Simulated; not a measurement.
The multiplicity was assumed; other spin states weren't computed. The geometry has D6h symmetry (within 0.05 Å) and had no frequency check at the DFT level, so a distortion to lower symmetry isn't ruled out.

Species: cyclo-B6N6 (charge 0, multiplicity 1).

Level of theory: CAM-B3LYP-D3(BJ)/def2-SVP. No frequencies were computed at this level.

Input:
```yaml
crystal:
  periodic: [false, false, false]
  atoms:
    - { symbol: B, position_ang: [2.40521, -0.003126, 0.00197] }
    - { symbol: N, position_ang: [2.272977, 1.307472, -0.003042] }
    - { symbol: B, position_ang: [1.206297, 2.080322, -0.006725] }
    - { symbol: N, position_ang: [0.00446, 2.619141, -0.009604] }
    - { symbol: B, position_ang: [-1.199212, 2.08433, -0.008727] }
    - { symbol: N, position_ang: [-2.267515, 1.31379, -0.0066] }
    - { symbol: B, position_ang: [-2.404923, 0.003815, -0.001852] }
    - { symbol: N, position_ang: [-2.271319, -1.306531, 0.003107] }
    - { symbol: B, position_ang: [-1.20595, -2.081042, 0.006528] }
    - { symbol: N, position_ang: [-0.004476, -2.620902, 0.009785] }
    - { symbol: B, position_ang: [1.198537, -2.084451, 0.008602] }
    - { symbol: N, position_ang: [2.265915, -1.312816, 0.006657] }
basis:
  gaussian: { orbitals: def2-svp }
hamiltonian:
  xc: cam_b3lyp
  dispersion: d3bj
relax:
  max_steps: 150
```

Output:

```
Functional definition: CAM-B3LYP
1950 factors; integrals over basis functions are off by at most 2.8e-4 eV
510 factors; integrals over basis functions are off by at most 9.7e-7 eV
mean field evaluation 1: about -12967.8927 eV, gradient 1.1e2 eV
mean field evaluation 2: about -12962.4963 eV, gradient 1.2e2 eV
mean field evaluation 4: about -12989.9726 eV, gradient 1.3e0 eV
mean field evaluation 8: about -12990.1411 eV, gradient 5.0e-2 eV
mean field evaluation 16: about -12990.1411 eV, gradient 1.1e-5 eV
mean field -12990.14114765 eV, -477.3788821422 hartree, gradient 1.1e-5 eV, S^2 0.000000; 0 other end points of the search recorded, 0 dependent functions left out
reference -12990.14129864 eV, -477.3788876912 hartree; 36, 36 occupied and 132, 132 virtual orbitals, 1950 factors
relax step   1: F+E_penalty+E_count = -12990.54676265 eV  Δ(F+E_penalty+E_count) = +0.000e0 eV  max|allowed force component| = 7.436e-1 eV/Å  Δτ_max = 0.0000 Å  (29 SCF iters, accepted)
these checks for a lower state are left out or cut short: starts, cluster_reference, orbital_swaps, neighbouring_geometries, increment
1950 factors; integrals over basis functions are off by at most 2.8e-4 eV
510 factors; integrals over basis functions are off by at most 9.5e-7 eV
mean field -12990.18934053 eV, -477.3806531979 hartree, gradient 6.1e-6 eV, S^2 0.000000; 0 other end points of the search recorded, 0 dependent functions left out
reference -12990.18949100 eV, -477.3806587277 hartree; 36, 36 occupied and 132, 132 virtual orbitals, 1950 factors
relax step   2: F+E_penalty+E_count = -12990.59547500 eV  Δ(F+E_penalty+E_count) = -4.871e-2 eV  max|allowed force component| = 6.056e-1 eV/Å  Δτ_max = 0.0113 Å  (33 SCF iters, accepted)
these checks for a lower state are left out or cut short: starts, cluster_reference, orbital_swaps, neighbouring_geometries, increment
1950 factors; integrals over basis functions are off by at most 3.2e-4 eV
510 factors; integrals over basis functions are off by at most 8.6e-7 eV
mean field -12990.30252413 eV, -477.3848126185 hartree, gradient 9.6e-6 eV, S^2 0.000000; 0 other end points of the search recorded, 0 dependent functions left out
reference -12990.30267307 eV, -477.3848180917 hartree; 36, 36 occupied and 132, 132 virtual orbitals, 1950 factors
relax step   3: F+E_penalty+E_count = -12990.70790767 eV  Δ(F+E_penalty+E_count) = -1.124e-1 eV  max|allowed force component| = 1.732e-2 eV/Å  Δτ_max = 0.0459 Å  (32 SCF iters, accepted)
these checks for a lower state are left out or cut short: starts, cluster_reference, orbital_swaps, neighbouring_geometries, increment
1950 factors; integrals over basis functions are off by at most 3.2e-4 eV
510 factors; integrals over basis functions are off by at most 8.6e-7 eV
mean field evaluation 32: about -12990.3025 eV, gradient 1.3e-1 eV
mean field -12990.30253216 eV, -477.3848129135 hartree, gradient 1.4e-5 eV, S^2 0.000000; 0 other end points of the search recorded, 0 dependent functions left out
reference -12990.30268106 eV, -477.3848183856 hartree; 36, 36 occupied and 132, 132 virtual orbitals, 1950 factors
relax step   4: F+E_penalty+E_count = -12990.70795898 eV  Δ(F+E_penalty+E_count) = -5.131e-5 eV  max|allowed force component| = 1.011e-3 eV/Å  Δτ_max = 0.0011 Å  (27 SCF iters, accepted)
1950 factors; integrals over basis functions are off by at most 3.2e-4 eV
510 factors; integrals over basis functions are off by at most 8.6e-7 eV
mean field -12990.30253216 eV, -477.3848129135 hartree, gradient 1.4e-5 eV, S^2 0.000000; 1 other end points of the search recorded, 0 dependent functions left out
reference -12990.30268106 eV, -477.3848183856 hartree; 36, 36 occupied and 132, 132 virtual orbitals, 1950 factors
Total energy: -12990.70810788 eV, -477.3997175464 hartree
Atom 0 at     2.347280    -0.003697     0.001881 Å, force    -0.000317    -0.000042    -0.000330 eV/Å
Atom 1 at     2.285963     1.314921    -0.002915 Å, force    -0.000878    -0.000546     0.000056 eV/Å
Atom 2 at     1.176982     2.030946    -0.006500 Å, force    -0.000356    -0.000157     0.000018 eV/Å
Atom 3 at     0.004279     2.636982    -0.009734 Å, force     0.000133    -0.000875     0.000096 eV/Å
Atom 4 at    -1.170330     2.034645    -0.008449 Å, force     0.000254    -0.000233    -0.000136 eV/Å
Atom 5 at    -2.281571     1.322137    -0.006742 Å, force     0.000735    -0.000557     0.000235 eV/Å
Atom 6 at    -2.347278     0.003733    -0.001859 Å, force     0.000319    -0.000087    -0.000320 eV/Å
Atom 7 at    -2.285891    -1.314881     0.003047 Å, force     0.000720     0.000639     0.000109 eV/Å
Atom 8 at    -1.176954    -2.030966     0.006610 Å, force     0.000289     0.000230     0.000161 eV/Å
Atom 9 at    -0.004280    -2.637064     0.009851 Å, force     0.000127     0.001011    -0.000135 eV/Å
Atom 10 at     1.170301    -2.034659     0.008414 Å, force    -0.000430     0.000116    -0.000110 eV/Å
Atom 11 at     2.281501    -1.322095     0.006494 Å, force    -0.000595     0.000502     0.000356 eV/Å
Dipole moment:     0.000006     0.000004     0.000047 e Å
```

Cost: around 110 core-seconds (rough).
